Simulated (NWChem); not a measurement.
```
                      SMILES   formula  geometry optimised at
-  -------------------------  --------  ---------------------
A  [Ti]([Cl])([Cl])([Cl])[F]    TiCl3F          PBE0/def2-SVP
B          [O]=[W](=[O])=[O]       WO3          PBE0/def2-SVP
C         C([SiH3])#C[SiH2]O  C2H6OSi2          PBE0/def2-SVP
D          O=C(O)[Si@@H](F)O  CH3FO3Si    PBE-D3(BJ)/def2-SVP
```

Question: Rank by dipole moment, lowest first, as NWChem gives it at PBE/def2-SVP; def2 core potentials past Kr. Flexible species stand in one conformer each, which need not be the lowest.

Answer: A (0.04 D), C (1.38 D), D (2.18 D), B (5.43 D)
